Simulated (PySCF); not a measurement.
Screening by computed properties: pick the candidate that meets the target.

Each SMILES stands for a single optimised conformer of the isolated species, non-relativistic unless stated; the electronic structure was computed with PySCF and density fitting.

The conformers computed, where there is a choice (atom-mapped SMILES and torsion angles):
- `[CH3:1][CH2:2][C@H:3]([CH3:4])[C:5](=[O:6])[Cl:7]`: C1–C2–C3–C4 -175°, C2–C3–C5–O6 -119°
- `[CH3:1][NH:2][C:3](=[S:4])[C:5]#[C:6][C:7]1=[CH:8][CH2:9]1`: C1–N2–C3–S4 178°
- `[CH3:1][CH2:2][c:3]1[cH:4][c:5]([C:6]#[N:7])[cH:8][s:9]1`: C1–C2–C3–C4 106°
- `[CH2:1]1[CH2:2][CH:3]([N:4]2[CH2:5][CH2:6]2)[CH2:7]1`: C2–C3–N4–C5 94°

The conformers of `N#CC1(S)CC=CC1` aren't listed.

Task: Wanted: lowest singlet excitation below 5.1 eV (TDDFT CAM-B3LYP/def2-SVPD) and static isotropic polarisability above 120 au (CAM-B3LYP/def2-SVPD), at GFN2-xTB geometries. Which candidate meets both?
A. `N#CCCl`
B. `CNC(=S)C#CC1=CC1`
C. `N#CC1(S)CC=CC1`
D. `CC[C@H](C)C(=O)Cl`
E. `CCc1cc(C#N)cs1`

Result: B. Computed values:
```
          species  lowest singlet excitation  static isotropic polarisability
 CNC(=S)C#CC1=CC1                    2.74 eV                         130.9 au
CC[C@H](C)C(=O)Cl                    5.07 eV                          76.4 au
   N#CC1(S)CC=CC1                    5.20 eV                          88.2 au
   CCc1cc(C#N)cs1                    5.34 eV                         103.2 au
           N#CCCl                    6.62 eV                          41.9 au
```

Task: Wanted: lowest triplet excitation (Tamm–Dancoff) above 5 eV (TDA CAM-B3LYP/def2-SVPD) and HOMO energy below -9.3 eV (CAM-B3LYP/def2-SVPD), at GFN2-xTB geometries. Which candidate meets both?
A. `N#CCCl`
B. `CCc1cc(C#N)cs1`
C. `C1N(C1)C1CCC1`
D. `CC[C@H](C)C(=O)Cl`
E. `N#CC1(S)CC=CC1`
F. `CNC(=S)C#CC1=CC1`

Result: A. Computed values:
| species | lowest triplet excitation (Tamm–Dancoff) | HOMO energy |
| --- | --- | --- |
| CNC(=S)C#CC1=CC1 | 2.41 eV | -7.36 eV |
| CCc1cc(C#N)cs1 | 3.48 eV | -8.49 eV |
| N#CC1(S)CC=CC1 | 4.44 eV | -8.83 eV |
| CC[C@H](C)C(=O)Cl | 4.54 eV | -9.78 eV |
| N#CCCl | 5.89 eV | -10.79 eV |
| C1N(C1)C1CCC1 | 6.61 eV | -8.07 eV |

Task: Wanted: dipole moment below 3.3 D (CAM-B3LYP/def2-SVPD) and HOMO–LUMO gap below 9.8 eV (CAM-B3LYP/def2-SVPD), at GFN2-xTB geometries. Which candidate meets both?
A. `CNC(=S)C#CC1=CC1`
B. `N#CCCl`
C. `CC[C@H](C)C(=O)Cl`
D. `N1(C2CCC2)CC1`

Result: D. Computed values:
```
          species  dipole moment  HOMO–LUMO gap
    N1(C2CCC2)CC1         1.10 D        9.63 eV
CC[C@H](C)C(=O)Cl         3.14 D        9.89 eV
           N#CCCl         3.37 D       10.70 eV
 CNC(=S)C#CC1=CC1         4.81 D        6.26 eV
```

Time and hardware: 6 timed runs behind this (TDDFT CAM-B3LYP/def2-SVPD; inputs of 6 to 18 atoms) took 4.4 s to 1.9 min of wall time each (median 59 s), on one thread of Arm Neoverse V1 (where recorded). Some hosts were shared, so the times are rough.
